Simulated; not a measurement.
Problem. The einsteinium ion Es2+, 97 electrons, occupied as [Rn] 5f11. Method: scalar-relativistic Kohn-Sham, PBE, spin-polarised, spherical densities, point nucleus; open shells are filled with parallel spins first (spin-orbit coupling, left out, can overturn this in heavy ions); computed with a radial shooting solver on a logarithmic mesh with Libxc functionals. Some entries of the table are withheld. Estimate them.

orbital  occ.  eigenvalue (hartree)  r(max) (bohr)  <1/r> (bohr^-1)
1s down     1             -5122.506       0.007034            142.0
1s up       1             -5122.506       0.007034            142.0
2s up       1             -986.1203        0.04287            33.45
2s down     1             -986.1198        0.04287            33.45
2p up       3             -794.3449        0.03757            26.56
2p down     3             -794.3444        0.03757            26.56
3s up       1             -255.0391         0.1221            12.21
3s down     1             -255.0244         0.1221            12.21
3p up       3             -202.7684         0.1269            10.31
3p down     3             -202.7527         0.1269            10.31
3d up       5             -162.8948         0.1042            9.473
3d down     5             -162.8824         0.1042            9.474
4s up       1             -68.03745         0.2709            5.348
4s down     1             -68.02808         0.2709            5.347
4p up       3             -51.04078         0.2936            4.593
4p down     3             -51.03313         0.2936            4.593
4d up       5             -35.85379         0.2961            4.144
4d down     5             -35.84519         0.2961            4.144
4f up       7             -20.39863         0.2536            3.805
4f down     7             -20.38465         0.2536            3.805
5s up       1             -15.97098         0.5526            2.465
5s down     1             -15.92688         0.5523            2.469
5p up       3             -10.55558         0.6191            2.093
5p down     3             -10.49893         0.6185            2.096
5d up       5              -5.39267            (1)            1.756
5d down     5              -5.32671            (2)            1.758
6s up       1                   (3)          1.161            1.043
6s down     1                   (4)          1.163            1.038
6p up       3              -1.45370          1.416              (5)
6p down     3              -1.41318          1.424              (6)
5f up       7              -0.72749         0.8473            1.182
5f down     4              -0.66487         0.8471            1.171

Solution. 
(1) 5d up r(max) (bohr): 0.6911
(2) 5d down r(max) (bohr): 0.6902
(3) 6s up eigenvalue (hartree): -2.70064
(4) 6s down eigenvalue (hartree): -2.64267
(5) 6p up <1/r> (bohr^-1): 0.7996
(6) 6p down <1/r> (bohr^-1): 0.7914

The calculation behind this needed 0.43 s of wall time on one thread (processor not recorded).
